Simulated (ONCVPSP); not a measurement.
Building the ONCV potential for Rh (Z = 45) (PBE, scalar-relativistic).

ONCVPSP 4.0.1 was run on this input:

```
# ATOM AND REFERENCE CONFIGURATION
# atsym  z   nc   nv     iexc    psfile
  Rh 45.00    8    2        4      upf
#
#   n    l    f
    1    0    2.00
    2    0    2.00
    2    1    6.00
    3    0    2.00
    3    1    6.00
    3    2   10.00
    4    0    2.00
    4    1    6.00
    4    2    8.00
    5    0    1.00
#
# PSEUDOPOTENTIAL AND OPTIMIZATION
# lmax
    3
#
#   l,   rc,      ep,       ncon, nbas, qcut
    0    2.20    0.00    3    6    2.70
    1    2.15    0.26    3    8    3.90
    2    1.60    0.00    3    7    8.40
    3    2.40    0.03    4    8    5.10
#
# LOCAL POTENTIAL
# lloc, lpopt,  rc(5),   dvloc0
    4    3    1.50   -1.00
#
# VANDERBILT-KLEINMAN-BYLANDER PROJECTORs
# l, nproj, debl
    0    2    3.00
    1    1    3.00
    2    1    3.40
    3    2    1.10
#
# MODEL CORE CHARGE
# icmod, fcfact, rcfact
    1    0.60    0.00
#
# LOG DERIVATIVE ANALYSIS
# epsh1, epsh2, depsh
   -2.00    5.00    0.02
#
# OUTPUT GRID
# rlmax, drl
    6.00    0.01
#
# TEST CONFIGURATIONS
# ncnf
    4
# nvcnf
#   n    l    f
    2
    4    2    8.00
    5    0    0.00
#
    2
    4    2    7.00
    5    0    0.00
#
    2
    4    2    6.00
    5    0    0.00
#
    3
    4    2    7.00
    5    0    1.00
    5    1    1.00
#
```

Command:

```bash
oncvpsp.x < Rh.dat > Rh.out
```

Resulting log (shortened: citation, most of the input echo, consistency checks and plot data are left out):

```
ONCVPSP  (Optimized Norm-Conservinng Vanderbilt PSeudopotential)
scalar-relativistic version 4.0.1

#   n    l    f        energy (Ha)
    1    0    2.00    -8.4666443E+02
    2    0    2.00    -1.2274522E+02
    2    1    6.00    -1.1000223E+02
    3    0    2.00    -2.1933921E+01
    3    1    6.00    -1.7744592E+01
    3    2   10.00    -1.1047029E+01
    4    0    2.00    -3.0316342E+00
    4    1    6.00    -1.8529359E+00
    4    2    8.00    -2.1830311E-01
    5    0    1.00    -1.5803561E-01

Reference configufation results
  iterations    28
  all-electron total energy (Ha)   -4.78411580D+03

Begin loop to  construct optimized pseudo wave functions
and semi-local pseudopoentials for all angular momenta

   Wellstate for l =  0  n =  7
     eigenvalue =   2.8420
     asymptotic potential =   3.3420
     half-point radius =  3.7861

Calculating optimized projector #   1

 for l=   0

    Fraction of norm inside rc  0.183839
    Optimizing pswf for qcut=   2.70 a_B^-1,  ecut=   3.64 Ha
    Residual kinetic energy error=  6.31D-04 Ha

    Energy error per electron        Cutoff
         Ha          eV             Ha
         0.01000     0.27211        2.09
         0.00100     0.02721        3.52
         0.00010     0.00272        7.62
         0.00001     0.00027       15.85

Calculating optimized projector #   2

 for l=   0

    Fraction of norm inside rc  0.135680
    Optimizing pswf for qcut=   2.70 a_B^-1,  ecut=   3.64 Ha
    Residual kinetic energy error=  2.35D-01 Ha

    Energy error per electron        Cutoff
         Ha          eV             Ha
         0.01000     0.27211        9.23
         0.00100     0.02721       18.75
         0.00010     0.00272       23.37
         0.00001     0.00027       43.16

   Wellstate for l =  1  n =  5
     eigenvalue =   0.2600
     asymptotic potential =   0.7600
     half-point radius =  3.4127

Calculating optimized projector #   1

 for l=   1

    Fraction of norm inside rc  0.210524
    Optimizing pswf for qcut=   3.89 a_B^-1,  ecut=   7.58 Ha
    Residual kinetic energy error=  7.03D-04 Ha

    Energy error per electron        Cutoff
         Ha          eV             Ha
         0.01000     0.27211        2.46
         0.00100     0.02721        6.79
         0.00010     0.00272       47.64
         0.00001     0.00027       98.75

Calculating optimized projector #   1

 for l=   2

    Fraction of norm inside rc  0.600431
    Optimizing pswf for qcut=   8.41 a_B^-1,  ecut=  35.33 Ha
    Residual kinetic energy error=  2.12D-06 Ha

    Energy error per electron        Cutoff
         Ha          eV             Ha
         0.01000     0.27211       19.66
         0.00100     0.02721       25.12
         0.00010     0.00272       29.38
         0.00001     0.00027       33.27

   Wellstate for l =  3  n =  4
     eigenvalue =   0.0300
     asymptotic potential =   0.5300
     half-point radius = 77.6031

   Wellstate for l =  3  n =  5
     eigenvalue =   1.1300
     asymptotic potential =   1.6300
     half-point radius =  5.4349

Calculating optimized projector #   1

 for l=   3

    Fraction of norm inside rc  0.000001
    Optimizing pswf for qcut=   5.09 a_B^-1,  ecut=  12.97 Ha
    Residual kinetic energy error=  1.34D-04 Ha

    Energy error per electron        Cutoff
         Ha          eV             Ha
         0.01000     0.27211        0.00
         0.00100     0.02721        0.05
         0.00010     0.00272       43.54

Calculating optimized projector #   2

 for l=   3

    Fraction of norm inside rc  0.303230
    Optimizing pswf for qcut=   5.09 a_B^-1,  ecut=  12.97 Ha
    Residual kinetic energy error=  7.84D-03 Ha

    Energy error per electron        Cutoff
         Ha          eV             Ha
         0.01000     0.27211       12.46
         0.00100     0.02721       38.77
         0.00010     0.00272       58.04
         0.00001     0.00027       70.82

Construct Vanderbilt / Kleinmman-Bylander projectors

B matrix Hermiticity error, ll=   0
   1   2   -1.4325E-04

  Orthonormal projector coefficients  7.2888E+00  9.1300E-01

B matrix Hermiticity error, ll=   3
   1   2    3.4342E-08

  Orthonormal projector coefficients -1.9010E+01 -1.9206E+00

Model core correction analysis
  based on d2Exc/dn_idn_j

d2excae - all-electron derivatives

   -1.641717D-02   -2.738205D-03
   -3.447931D-03   -1.916992D-03

d2excps - pseudofunction derivatives with no core correction

   -2.763487D-02   -3.494200D-03
   -4.528330D-03   -2.213224D-03

rms 2nd derivative error    5.649412E-03

Polynomial model core charge

d2excps - pseudofunction derivatives with core correction

   -1.701784D-02   -3.022648D-03
   -3.732401D-03   -1.932689D-03

rms 2nd derivative error    3.615546E-04

Pseudoatom total energy  -22.482938

Diagnostic tests using Vanderbilt-Kleinman-Bylander pseudopotentials
  1 or more projectors used as specified by nproj input data

   l    rcore       rmatch      e in        delta e   norm test  slope test

   0   2.2031303   2.2700221  -0.1580356  -0.0000049   0.9999792   1.0000622
   0   2.2031303   2.2700221   2.8419644  -0.0000708   1.0002725   1.0002725

   1   2.1510389   2.2163491   0.2600000  -0.0004646   0.9997936   0.9997936

   2   1.6045276   1.6532446  -0.2183031  -0.0000128   0.9999970   0.9999740

   3   2.4099603   2.4831319   0.0300000   0.0000035   1.0000082   1.0000082
   3   2.4099603   2.4831319   1.1300000   0.0000049   1.0001114   1.0001114

 Testing for bound ghosts
   n   l    E NL Schr. Eq   E Basis Diag.   E Cutoff

   1   0       -0.158041       -0.145963     25.55

       1                       -0.002136     47.37  WARNING - GHOST(-)

   3   2       -0.218316       -0.213459     71.43

 Testing for highly-localized positive-energy ghosts
       l    <radius>/rc     E Basis Diag.   E Cutoff

       0        0.794733        0.373891     25.55  WARNING - GHOST(+)

       1        0.943822        0.053332     47.37  WARNING - GHOST(+)

       3        0.854424        5.582206     66.08  WARNING - GHOST(+)

Test configuration 0

   n   l     f        eae           eps        diff
   1   0  2.0000 -846.66443137
   2   0  2.0000 -122.74521940
   2   1  6.0000 -110.00223373
   3   0  2.0000  -21.93392133
   3   1  6.0000  -17.74459248
   3   2 10.0000  -11.04702921
   4   0  2.0000   -3.03163420
   4   1  6.0000   -1.85293593
   4   2  8.0000   -0.21830311   -0.21831595   -1.28D-05
   5   0  1.0000   -0.15803561   -0.15804054   -4.93D-06

    Total energies and differences
      AE_ref= -4.78411580D+03  AE_tst= -4.78411580D+03  dif=  0.00D+00
      PS_ref= -2.24829378D+01  PS_tst= -2.24829378D+01  dif= -2.49D-14
      PSP excitation error=  2.49D-14

Test configuration 1

psatom: WARNING lschvkbb convergence error n,l,iter=   1   0  46
ea(ii),et,emin,emax -3.573711E-01 -3.624078E-01 -3.624078E-01 -3.624078E-01
run_config: WARNING for fully non-local PS atom, stg. 1
 WARNING no output for configuration 2

Test configuration 2

psatom: WARNING lschvkbb convergence error n,l,iter=   1   0  18
ea(ii),et,emin,emax -3.014258E-01 -3.121031E-01 -3.121031E-01 -3.121031E-01
run_config: WARNING for fully non-local PS atom, stg. 1
 WARNING no output for configuration 3

Test configuration 3

psatom: WARNING lschvkbb convergence error n,l,iter=   1   0  12
ea(ii),et,emin,emax -2.851097E-01 -3.023580E-01 -3.023580E-01 -3.023580E-01
run_config: WARNING for fully non-local PS atom, stg. 1
 WARNING no output for configuration 4

Test configuration 4

psatom: WARNING lschvkbb convergence error n,l,iter=   1   0  27
ea(ii),et,emin,emax -2.839054E-01 -2.909007E-01 -2.909007E-01 -2.909007E-01
run_config: WARNING for fully non-local PS atom, stg. 1
 WARNING no output for configuration 5
```

The run took about 4.1 s on one core of a shared server CPU.
